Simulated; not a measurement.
Isolated molecules relaxed with PBE0-D4/def2-TZVP; ΔE leaves out vibrations. CBS: MP2 limit from def2 TZ/QZ plus the TZ coupled-cluster correction, frozen cores. DFT in def2-TZVPP. B3LYP here is the variant with VWN-RPA as its local correlation; programs differ in this. Elements past krypton have def2 core potentials. For Hf outer-core shells are correlated without core-valence functions, which leaves a few kJ/mol of doubt a bond. Each species was taken in one conformer, which may not be the lowest.

`[CH3][Hf]([OH])([OH])[F]` + `O=C=[N][Al]([Cl])[Cl]` → `O=C=[N][Hf]([OH])([OH])[F]` + `[CH3][Al]([Cl])[Cl]`  (redistribution)

`[CH3][Hf]([OH])([OH])[F]`:

```xyz
10

C     0.385   -1.051   -1.113
Hf    0.071    0.224    0.681
O     0.712    1.964    0.197
O    -1.805    0.128    1.061
F     1.124   -0.560    2.080
H    -0.176   -0.677   -1.977
H     1.443   -1.083   -1.398
H     0.059   -2.081   -0.931
H     0.898    2.889    0.078
H    -2.711    0.248    1.323
```

`O=C=[N][Al]([Cl])[Cl]`:

Cartesian coordinates in Å:
```
O -0.832 -0.421 2.831
C -0.508 -0.256 1.727
N -0.175 -0.086 0.591
Al 0.313 0.158 -1.065
Cl -0.252 1.880 -2.061
Cl 1.454 -1.276 -2.023
```

`O=C=[N][Hf]([OH])([OH])[F]`:

```xyz
9

O     2.225    2.604   -1.595
C     1.454    1.853   -1.147
N     0.659    1.081   -0.687
Hf   -0.648   -0.272    0.128
O    -0.263   -2.010   -0.560
O    -0.507   -0.215    2.030
F    -2.431    0.206   -0.372
H    -0.069   -2.918   -0.766
H    -0.421   -0.328    2.970
```

`[CH3][Al]([Cl])[Cl]`:

Cartesian coordinates in Å:
```
C 0.592 0.661 -0.402
Al -0.566 -0.658 0.397
Cl -2.627 -0.345 0.543
Cl 0.159 -2.465 1.159
H 1.634 0.340 -0.400
H 0.290 0.858 -1.435
H 0.518 1.610 0.137
```

```
             level  ΔE (kJ/mol)  difference from CCSD(T)/CBS
            PBE-D4        -52.5                         -5.3
         r2SCAN-D4        -49.3                         -2.1
          B3LYP-D4        -49.1                         -1.9
           ωB97M-V        -50.2                         -3.0
            B2PLYP        -50.1                         -2.9
               PBE        -53.0                         -5.8
            r2SCAN        -49.5                         -2.3
              PBE0        -51.5                         -4.3
             B3LYP        -49.9                         -2.7
    MP2/def2-TZVPP        -49.4                         -2.2
SCS-MP2/def2-TZVPP        -49.0                         -1.8
    MP2/def2-QZVPP        -48.3                         -1.1
SCS-MP2/def2-QZVPP        -48.1                         -0.9
      HF/CBS(def2)        -49.6                         -2.4
     MP2/CBS(def2)        -47.8                         -0.6
    CCSD/CBS(def2)        -46.0                          1.2
       CCSD(T)/CBS        -47.2                            0
```

Largest T1 diagnostic among the species: 0.017.

CCSD(T)/CBS has its own doubt, a few kJ/mol and more with outer-core shells, so smaller differences from it don't rank the levels.

Wall-clock times of runs on species here (6 to 10 atoms): PBE-D4/def2-TZVPP single point (4 runs), 0.95 to 6 s each on 2 to 4 threads; B3LYP-D4/def2-TZVPP single point (4 runs), 1.6 to 14 s each on 2 to 4 threads; B97M-V/def2-TZVPP single point (3 runs), 3 to 4.6 s each on 4 threads; MP2/def2-QZVPP single point (4 runs), 3.9 to 8.5 s each on 2 to 4 threads, plus one NVIDIA H100 GPU for one of the runs; PBE0-D4/def2-TZVP relaxation (4 runs), 8.5 to 48 s each on 2 to 4 threads, plus one NVIDIA H100 GPU for one of the runs; PBE0-D4/def2-TZVP vibrational analysis (3 runs), 49 to 69 s each on 4 threads. They ran on various AMD EPYC and Arm Neoverse processors. The hosts and some GPUs were shared, so the times are rough. The program was a development build.
